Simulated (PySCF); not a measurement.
# Removing the step error of a finite difference

System: C₄H₁₀Mg (SMILES C[C](C)(C)[MgH]), singlet, geometry from GFN2-xTB (such geometries of metal compounds can be far from the true shape), atoms displaced at random by about 0.08 Å a coordinate. Level: B3LYP/STO-3G, gradient (PySCF). Sums are taken with unrounded values, so a last digit can differ.

Central differences of the energy along x of atom 12 gave a gradient component of -0.097945 Eh/bohr at step 0.05 and -0.101669 Eh/bohr at step 0.2 (atomic units).

Question: Extrapolate to zero step.

Answer: The leading error of a symmetric difference goes as h², so A(h) = A0 + c h². Then c = (-0.101669 - (-0.097945))/(0.2² - 0.05²) = -0.0993 (atomic units) and A0 = -0.097945 - c × 0.05² = -0.097696 Eh/bohr. The analytic value from the same program and level (with grid response) is -0.097693 Eh/bohr: the smaller step missed it by -0.000252, the extrapolation by -0.000003.
